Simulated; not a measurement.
`C#C[C]([SiH3])([InH2])O[SiH3]` + `O=CO` → `C#COC=O` + `[SiH3]O[CH]([SiH3])[InH2]`  (substitution at a C–C bond)

Isolated molecules relaxed with PBE0-D4/def2-TZVP; ΔE leaves out vibrations. CBS: MP2 limit from def2 TZ/QZ plus the TZ coupled-cluster correction, frozen cores. This one scheme is used for every species. Functionals use def2-TZVPP. def2 core potentials past Kr. For In outer-core shells are correlated without core-valence functions, which leaves a few kJ/mol of doubt a bond. One conformer a species, not always the lowest.

CCSD(T)/CBS gives +121.5 kJ/mol.

Q: Another level gave +112.1 kJ/mol. Which?
A. BHLYP-D4/def2-TZVPP
B. LDA (SPW92)/def2-TZVPP
C. BLYP/def2-TZVPP
D. BHLYP/def2-TZVPP

A: B. LDA (SPW92) 112.1, BLYP 100.3, BHLYP-D4 118.2, BHLYP 107.3 kJ/mol.

Largest T1 diagnostic among the species: 0.016.

In def2-TZVPP, CCSD(T) changes the Hartree–Fock value by +14.4 kJ/mol (the triples alone add +2.9 kJ/mol) and MP2 changes it by +24.5 kJ/mol. From PBE to PBE0 (25 % exact exchange), in def2-TZVPP and without D4, ΔE moves by +3.1 kJ/mol.

CCSD(T)/CBS has its own doubt, a few kJ/mol and more with outer-core shells, so smaller differences from it don't rank the levels.

Wall times of runs on species here: PBE0-D4/def2-TZVP vibrational analysis (3 runs), 51 s to 2.9 min each. They ran on 2 threads of AMD EPYC or AMD EPYC 7R13, plus one NVIDIA H100 GPU for 2 of the runs. Shared hosts and GPUs; development build.
